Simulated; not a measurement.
Correlation energies from several functionals, in hartree. Species: Yb2+ [Xe] 4f14; Ac2+ [Rn] 7s1; Am [Rn] 5f7 7s2. Method: non-relativistic Kohn-Sham, PBE, spin-polarised, spherical densities, point nucleus; computed with a radial shooting solver on a logarithmic mesh with Libxc functionals. Every spin shell is full or empty, so the densities are truly spherical. Functionals are evaluated on that one density, not self-consistently.

functional,Yb2+,Ac2+,Am
PW92,-7.0468,-9.2125,-10.017
VWN5,-7.0766,-9.2489,-10.056
PBE,-4.0950,-5.4383,-5.9723
PBEsol,-4.5943,-6.0819,-6.6658
PW91,-4.4012,-5.8345,-6.3962
OP (B88),-3.6192,-4.6687,-5.0639
B95,-5.0830,-6.7952,-7.4560
Tao-Mo,-3.9984,-5.3214,-5.8558

Cost: 3 timed runs behind this needed 0.21 to 0.23 s of wall time each, on one thread (processor not recorded).
